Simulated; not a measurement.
Reactions of `OB(F)[SiH2]Br`.

Calculated with an electronic-structure code (gas phase, PBE0-D4/def2-TZVP geometries, no zero-point term in ΔE). CBS: MP2 limit from def2 TZ/QZ plus the TZ coupled-cluster correction, frozen cores. This one scheme is used for every species, atoms too. DFT in def2-TZVPP. Open shells (•) are unrestricted, without spin–orbit coupling. Spin–orbit coupling would lower the free atoms: a little for B, F, O, Si; clearly for Br. For Br, Ge outer-core shells are correlated without core-valence functions, so the limit isn't a true one: a few kJ/mol of doubt a bond, and 10 to 20 or more in all where bonds break to atoms. Scalar relativity is left out up to krypton. One conformer a species, not always the lowest.

| reaction | PBE-D4 (kcal/mol) |
| --- | --- |
| `OB(F)[SiH2]Br` + `[NH2][AlH2]` → `[AlH2][NH][SiH2]Br` + `OBF` | -16.5 |
| `OB(F)[SiH2]Br` + silanol → `OB(F)O[SiH3]` + `[SiH3]Br` | -29.5 |
| `OB(F)[SiH2]Br` + `C=NO` → `OB(O)F` + `C=N[SiH2]Br` | -73.1 |
| `OB(F)[SiH2]Br` + SiH₄ → `OB(F)[SiH2][SiH3]` + HBr | 18.5 |
| `OB(F)[SiH2]Br` + `[NH2][GeH3]` → `OB(F)[NH][GeH3]` + `[SiH3]Br` | -26.1 |
| `OB(F)[SiH2]Br` + `CN(C)C` → `C[SiH2]Br` + `CN(C)B(O)F` | -39.9 |
| `OB(F)[SiH2]Br` + `B[O][GeH3]` → `BO[SiH2]Br` + `O[B](F)[GeH3]` | -14.3 |
| `OB(F)[SiH2]Br` → B• + Br• + F• + 3 H• + O• + Si• | 718.7 |
| `OB(F)[SiH2]Br` + H₂O → `O[SiH2]B(O)F` + HBr | 6.1 |
| `OB(F)[SiH2]Br` + `CSC=O` → `CSB(O)F` + `O=C[SiH2]Br` | -2.7 |

**Question.** Give the CCSD(T)/CBS values in the same order. (Best estimate.)

**Answer.** The program gave: -21.3, -34.4, -84.1, 22.0, -30.5, -43.6, -17.6, 708.1, 5.1, -8.1 kcal/mol.

Largest T1 diagnostic: 0.016, for `CSC=O`.

Wall times of runs on species here (2 to 13 atoms): PBE-D4/def2-TZVPP single point (26 runs), 0.25 to 15 s each on 2 to 4 threads, plus one NVIDIA H100 GPU for one of the runs; PBE0-D4/def2-TZVP vibrational analysis (24 runs), 0.8 s to 4.2 min each on 2 to 4 threads, plus one NVIDIA H100 GPU for one of the runs. They ran on various AMD EPYC, Arm Neoverse and Intel Xeon processors (where recorded). Some hosts and some GPUs were shared, and the program was a development build.
